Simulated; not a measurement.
Trend from Ac+ to Lr+: ionisation energy by Delta-SCF between NIST ground configurations, and size. Method: Dirac Kohn-Sham, PBE, spin-unpolarised, spherical densities, point nucleus; open shells fill j = l - 1/2 first; computed with a radial shooting solver on a logarithmic mesh with Libxc functionals.

species,configuration,IE (eV),NIST (eV),kind,outermost,<r> outermost (bohr),r at 0.001 e/bohr^3 (bohr)
Ac+,[Rn] 7s2,11.918,11.75,semi-emp.,7s1/2,3.94,5.15
Th+,[Rn] 6d1 7s2,11.864,12.1,exp.,7s1/2,3.73,5.09
Pa+,[Rn] 5f2 7s2,12.652,11.9,semi-emp.,7s1/2,3.77,5.03
U+,[Rn] 5f3 7s2,11.958,11.6,exp.,7s1/2,3.70,4.98
Np+,[Rn] 5f4 6d1 7s1,10.235,11.5,semi-emp.,7s1/2,3.72,4.73
Pu+,[Rn] 5f6 7s1,11.682,11.5,semi-emp.,7s1/2,3.79,4.58
Am+,[Rn] 5f7 7s1,11.850,11.7,semi-emp.,7s1/2,3.73,4.54
Cm+,[Rn] 5f7 7s2,10.910,12.4,semi-emp.,7s1/2,3.48,4.81
Bk+,[Rn] 5f9 7s1,12.170,11.9,semi-emp.,7s1/2,3.63,4.46
Cf+,[Rn] 5f10 7s1,12.327,12.0,semi-emp.,7s1/2,3.59,4.43
Es+,[Rn] 5f11 7s1,12.483,12.2,semi-emp.,7s1/2,3.54,4.39
Fm+,[Rn] 5f12 7s1,12.641,12.4,semi-emp.,7s1/2,3.50,4.36
Md+,[Rn] 5f13 7s1,12.799,12.4,semi-emp.,7s1/2,3.45,4.33
No+,[Rn] 5f14 7s1,12.960,12.93,theory,7s1/2,3.41,4.30
Lr+,[Rn] 5f14 7s2,14.819,14.54,theory,7s1/2,3.18,4.56

Reference values: NIST Atomic Spectra Database (exp. = measured, semi-emp. = semi-empirical, theory = theoretical value adopted there). Spin polarisation and multiplet splitting are left out, so open shells lie too high by an amount that depends on their filling.

Beside tabulated values, note that spin-unpolarised runs miss the spin-polarisation part of the exchange energy of open shells.

Time and hardware: 30 timed runs behind this took 0.27 to 0.32 s of wall time each (median 0.29 s), on one thread (processor not recorded).
